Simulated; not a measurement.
Reaction (substitution at a C–N bond): `OBNCO` + `CBN` → `CBNCO` + `NBO`

Isolated molecules relaxed with PBE0-D4/def2-TZVP; ΔE leaves out vibrations. CCSD(T)/CBS is the MP2 limit (def2-TZVPP, def2-QZVPP) plus CCSD(T) − MP2 in def2-TZVPP, frozen cores. This one scheme is used for every species. DFT in def2-TZVPP. B3LYP here is the variant with VWN-RPA as its local correlation; programs differ in this. Each species was taken in one conformer, which may not be the lowest.

(1) Is it downhill or uphill in electronic energy at CCSD(T)/CBS, and by how much? (Best estimate.)

(2) What do these levels give: r2SCAN-D4, PBE0-D4, B3LYP-D4, ωB97M-V, B2PLYP, r2SCAN, HF/def2-TZVPP, SCS-MP2/def2-TZVPP, CCSD/def2-TZVPP, SCS-MP2/def2-QZVPP, MP2/CBS(def2), CCSD/CBS(def2)? (An estimate is asked.)

Largest T1 diagnostic among the species: 0.012.

## Answers

(1) The calculation gave: Downhill: ΔE = -9.4 kJ/mol.

(2) Computed: r2SCAN-D4 -9.0, PBE0-D4 -8.9, B3LYP-D4 -8.6, ωB97M-V -8.8, B2PLYP -8.7, r2SCAN -8.9, HF/def2-TZVPP -8.7, SCS-MP2/def2-TZVPP -9.3, CCSD/def2-TZVPP -8.9, SCS-MP2/def2-QZVPP -9.6, MP2/CBS(def2) -10.0, CCSD/CBS(def2) -9.4 kJ/mol.

Wall-clock times of runs on species here (7 to 13 atoms): PBE0-D4/def2-TZVPP single point (4 runs), 1.8 to 3.3 s each on 2 to 4 threads; PBE0-D4/def2-TZVP vibrational analysis (2 runs), 62 to 65 s each on 2 threads. They ran on AMD EPYC 7R13 or Arm Neoverse V2 (where recorded). Some hosts were shared with other jobs. The program was a development build.
